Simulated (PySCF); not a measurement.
Highest harmonic wavenumber (cm⁻¹) of eight compounds of closed-shell metals: PBE-D3(BJ) beside PBE0-D3(BJ), computed with PySCF for isolated molecules in the bases named; differences from unrounded values. The eight are the first of their class met in an unordered collection, after screening for sound electronic states; none was chosen by its value. Each level has its own optimised geometry.

```csv
molecule,basis,PBE0-D3(BJ)
"Br2GaHO, SMILES [Br][Ga]([OH])[Br]",def2-SVP,3899
"Al(Me)2(SMe) (C3H9AlS), SMILES [S]([Al]([CH3])[CH3])C",def2-SVP,3188
"C₂HAlN₂O₂, SMILES O=C=[N][AlH][N]=C=O",def2-SVP,2478
"Ga(Cl)2(OMe) (CH3Cl2GaO), SMILES [Ga]([O]C)([Cl])[Cl]",def2-SVP,3119
"Al(H)3(HNMe2) (C2H10AlN), SMILES N(C)C.[AlH3] (of its parts, which are bonded in the computed structure), neutral, multiplicity 1",def2-SVP,3525
"Ga(H)(OH)2(OH2) (GaH₅O₃), SMILES O.[OH][GaH][OH] (of its parts, which are bonded in the computed structure), neutral, multiplicity 1",def2-SVP,3945
"Al(H)(Br)(OMe) (CH4AlBrO), SMILES C[O][AlH][Br]",def2-SVP,3110
"C3H9AlO, SMILES C[CH](C)[AlH][OH]",def2-SVP,3982
```

### Question
Estimate the PBE-D3(BJ) values and say how PBE-D3(BJ) differs from PBE0-D3(BJ) over the set. (Estimate from the structure and the level; the computed values follow.)

### Answer

```json
[
 {"molecule": "Br2GaHO, SMILES [Br][Ga]([OH])[Br]", "PBE-D3(BJ)": "3714", "difference": "-184"},
 {"molecule": "Al(Me)2(SMe) (C3H9AlS), SMILES [S]([Al]([CH3])[CH3])C", "PBE-D3(BJ)": "3096", "difference": "-92"},
 {"molecule": "C₂HAlN₂O₂, SMILES O=C=[N][AlH][N]=C=O", "PBE-D3(BJ)": "2394", "difference": "-84"},
 {"molecule": "Ga(Cl)2(OMe) (CH3Cl2GaO), SMILES [Ga]([O]C)([Cl])[Cl]", "PBE-D3(BJ)": "3019", "difference": "-100"},
 {"molecule": "Al(H)3(HNMe2) (C2H10AlN), SMILES N(C)C.[AlH3] (of its parts, which are bonded in the computed structure), neutral, multiplicity 1", "PBE-D3(BJ)": "3399", "difference": "-126"},
 {"molecule": "Ga(H)(OH)2(OH2) (GaH₅O₃), SMILES O.[OH][GaH][OH] (of its parts, which are bonded in the computed structure), neutral, multiplicity 1", "PBE-D3(BJ)": "3761", "difference": "-184"},
 {"molecule": "Al(H)(Br)(OMe) (CH4AlBrO), SMILES C[O][AlH][Br]", "PBE-D3(BJ)": "3009", "difference": "-101"},
 {"molecule": "C3H9AlO, SMILES C[CH](C)[AlH][OH]", "PBE-D3(BJ)": "3806", "difference": "-176"}
]
```
PBE-D3(BJ) lies below PBE0-D3(BJ) in 8 and above it in 0 of the eight; the mean signed difference is -131 and the largest -184 cm⁻¹.
